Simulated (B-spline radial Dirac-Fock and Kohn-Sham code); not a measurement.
## X-ray lines that fill the L2 vacancy in At⁵⁺

System: At⁵⁺, 1s2 2s2 2p6 3s2 3p6 3d10 4s2 4p6 4d10 4f14 5s2 5p6 5d10 6s2, inside a Watson sphere of charge -5 and radius 3 Å (a model of the Madelung potential; inside it an electron's potential energy is raised by 24.0 eV).

Level of theory: one-electron (LDA, Dirac) transition rates at Dirac-Fock energies; a radial atomic solver.

```csv
line,multipole,energy (eV),rate (s⁻¹),share (%)
Lη,E1,12457.6,8.96e+13,2.08
L2-M3,E2,13361.3,3.96e+12,0.0918
Lβ1,E1,13874.0,3.37e+15,78.1
Lγ5,E1,15731.9,2.37e+13,0.549
L2-N3,E2,16019.4,1.13e+12,0.0262
Lγ1,E1,16246.3,7.05e+14,16.4
L2-N6,E2,16571.9,3.46e+12,0.0802
L2-O1,E1,16579.5,5.55e+12,0.129
Lγ6,E1,16738.7,1.11e+14,2.58
L2-P1,E1,16771.4,1.14e+12,0.0264
```

The listed lines hold 100.0 % of the radiative rate. The radiative width is 2.84 eV in the length form and 2.90 eV in the velocity form; the two differ because the transition energies are not eigenvalue differences of the potential that gave the orbitals.

Values without a named source are computed, but for edge energies of neutral atoms, which are taken from tables.
